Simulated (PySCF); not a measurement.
# Where does `CC(=S)S(=O)(=O)O` (C2H4O3S2) take a proton?

System: `CC(=S)S(=O)(=O)O` (C2H4O3S2). Optimised structure (Å), atoms numbered from 1:
```
C    -1.4040    0.2413   -0.6339
C    -0.6484   -0.3431    0.4777
S    -1.0723   -1.4497    1.5468
S     1.0456    0.3280    0.5411
O     1.0037    1.7088    0.1867
O     1.7484   -0.0823    1.7137
O     1.6690   -0.5040   -0.7053
H    -2.4617   -0.0083   -0.5843
H    -1.2516    1.3212   -0.6281
H    -0.9863   -0.1260   -1.5742
H     2.3684   -1.0806   -0.3922
```

These are calculated values, M06-2X/def2-TZVP in PySCF (grid level 3) at geometries from GFN2-xTB. Thermal corrections: GFN2-xTB frequencies, unscaled, ideal gas at 298.15 K and 1 bar, quasi-RRHO entropy.

```tsv
site	product	PA / kcal/mol	GB / kcal/mol	gas share	above best in dichloromethane / kcal/mol
S3 (thiocarbonyl sulfur)	CC(=[SH+])S(=O)(=O)O	181.6	173.9	78 %	0.00
O5 (oxygen on the chalcogen)	CC(=S)S(=O)(O)=[OH+]	179.0	173.2	22 %	4.41
```

PA is −ΔH and GB is −ΔG of B + H⁺ → BH⁺ in the gas phase. Shares are Boltzmann weights among the listed products; an error of 10 kJ/mol changes a ratio about 56-fold. Sites whose products fell apart, merged with another or lost in a GFN2-xTB screen aren't listed. Values in solvent are IEF-PCM free energies relative to the most favourable product.

S3 (thiocarbonyl sulfur) comes out 0.7 kcal/mol ahead of O5 in free energy (1.76 kcal/mol in electronic energy). That lies inside the method's error, so the order is undecided and the shares mean little.

In dichloromethane the product from S3 is solvated 49.2 kcal/mol more strongly than the parent (electrostatics only).

Known limits: the order of S3 and O5 is undecided: the gaps lie inside the method's error (some 20 kJ/mol, one structure a species); O7 is not listed: the run failed or kept an imaginary mode, or the ion rearranged or equalled another; a site not listed may be the best one.

The PySCF run behind this (11 atoms in its input) took 6 min of wall time on one thread of Intel Xeon at 2.7 GHz, with a peak memory of 0.8 GiB. The host was shared with other jobs.
